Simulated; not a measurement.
Results of a calculation; reference values are marked as such.
All-electron atom: Tb in [Xe] 4f9 6s1.75 7s0.25 (fractional occupations, a model configuration).

Code: a radial shooting solver on a logarithmic mesh with Libxc functionals. Model: Dirac Kohn-Sham, PBEsol, spin-unpolarised, spherical densities, point nucleus; open shells fill j = l - 1/2 first.

Energy parts (eV):
part                      energy
total                 -318780.39
kinetic                348668.05
electron-nucleus      -784884.74
Hartree                124327.46
exchange-correlation    -6891.15

Orbitals (lengths in bohr, moments of r in powers of bohr; r(max) is where P^2 peaks):
| orbital | occ. | eigenvalue (eV) | r(max) | <1/r> | <r^4> | small-component weight |
|---|---|---|---|---|---|---|
| 1s1/2 | 2 | -51785.16 | 0.01364 | 73.10 | 1.064e-06 | 5.88e-02 |
| 2s1/2 | 2 | -8580.553 | 0.07769 | 17.47 | 0.0001676 | 1.30e-02 |
| 2p1/2 | 2 | -8154.427 | 0.05860 | 17.45 | 0.0001034 | 1.31e-02 |
| 2p3/2 | 4 | -7408.269 | 0.06452 | 15.35 | 0.0001371 | 1.21e-02 |
| 3s1/2 | 2 | -1903.267 | 0.2201 | 6.375 | 0.006476 | 4.14e-03 |
| 3p1/2 | 2 | -1718.016 | 0.2073 | 6.291 | 0.005868 | 4.08e-03 |
| 3p3/2 | 4 | -1564.010 | 0.2198 | 5.758 | 0.007243 | 3.80e-03 |
| 3d3/2 | 4 | -1244.812 | 0.1743 | 5.639 | 0.005201 | 3.69e-03 |
| 3d5/2 | 6 | -1211.201 | 0.1778 | 5.507 | 0.005551 | 3.61e-03 |
| 4s1/2 | 2 | -377.2648 | 0.5051 | 2.665 | 0.1600 | 1.32e-03 |
| 4p1/2 | 2 | -304.7292 | 0.5089 | 2.557 | 0.1817 | 1.24e-03 |
| 4p3/2 | 4 | -270.3883 | 0.5356 | 2.374 | 0.2248 | 1.14e-03 |
| 4d3/2 | 4 | -150.9696 | 0.5421 | 2.153 | 0.3221 | 9.70e-04 |
| 4d5/2 | 6 | -144.7695 | 0.5508 | 2.108 | 0.3453 | 9.43e-04 |
| 4f5/2 | 6 | -4.2763 | 0.5529 | 1.516 | 4.976 | 5.35e-04 |
| 4f7/2 | 3 | -3.4945 | 0.5583 | 1.491 | 6.056 | 5.21e-04 |
| 5s1/2 | 2 | -48.3141 | 1.183 | 1.004 | 5.915 | 2.70e-04 |
| 5p1/2 | 2 | -28.8426 | 1.294 | 0.8785 | 10.44 | 2.11e-04 |
| 5p3/2 | 4 | -24.4558 | 1.376 | 0.8124 | 13.88 | 1.85e-04 |
| 6s1/2 | 1.75 | -4.3629 | 3.460 | 0.3097 | 547.5 | 2.78e-05 |
| 6p1/2 | 0 | -1.8042 | 4.460 | 0.2294 | 2145 | 1.48e-05 |
| 6p3/2 | 0 | -1.5633 | 4.739 | 0.2135 | 2978 | 1.31e-05 |
| 7s1/2 | 0.25 | -0.6024 | 12.43 | 0.09079 | 55780 | 2.31e-06 |

The highest occupied level is 7s1/2 at -0.602 eV. The configuration is held as typed, so some empty levels lie below it. Summed over all electrons, <r^2> = 121.6 bohr^2, which gives a Langevin (diamagnetic) susceptibility term of -96.3 x 10^-6 cm^3/mol. The density falls to 0.001 e/bohr^3 at r = 5.03 bohr.

The run behind this needed 0.26 s of wall time on one thread (processor not recorded).
